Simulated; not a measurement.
Ideal-gas functions of `FC1[SiH2]S1` at 298.15 K and 1 bar, from a frequency run at PBE0-D4/def2-TZVP.

Molar mass 94.19 g/mol, point group C1 (symmetry number 1), electronic degeneracy 1, moments of inertia 81.266, 113.842, 175.785 u Å². Harmonic wavenumbers (cm⁻¹, unscaled): 271, 342, 505, 559, 582, 625, 681, 786, 949, 1001, 1109, 1317, 2251, 2276, 3157.

Use S(trans) = R[1.5 ln M + 2.5 ln T − 1.1517]; rotational temperatures θ = 24.2544 K / I; S(rot) = R[ln(√π/σ · √(T³/θAθBθC)) + 1.5]; for each mode x = 1.438777 ν̃/T, S = R[x/(eˣ − 1) − ln(1 − e⁻ˣ)] and H = RT x/(eˣ − 1); 1 cm⁻¹ = 0.0119627 kJ/mol; R = 8.31446 J/(mol·K).

Problem. By hand: the entropy, in J/(mol·K).

Solution. Translation 165.5. Rotation: θ = 0.2985, 0.2131, 0.138 K, giving 108.0. Vibration, mode by mode: 6.65, 5.03, 2.70, 2.20, 2.02, 1.71, 1.38, 0.92, 0.48, 0.39, 0.25, 0.11, 0.00, 0.00, 0.00, in all 23.8. Electronic 0.0. Sum 297.3 J/(mol·K).

Problem. By hand: H − E and G − E in kJ/mol, counted from the electronic energy.

Solution. Zero-point energy ½ × 16411 × 0.0119627 = 98.2; thermal vibration 4.9; translation, rotation and pV give 4 RT = 9.9. H − E = 113.0 kJ/mol, and G − E = 113.0 − 298.15 × 297.3/1000 = 24.4 kJ/mol.

Vibration gives 8 % of the entropy. The sum counts one conformer and one mirror image; others add a mixing term.

Wall-clock times of runs on this molecule (7 atoms): PBE0-D4/def2-TZVP relaxation, 22 s; PBE0-D4/def2-TZVP vibrational analysis, 97 s. They ran on 2 threads of Arm Neoverse V1. The hosts were shared, and the program was a development build.
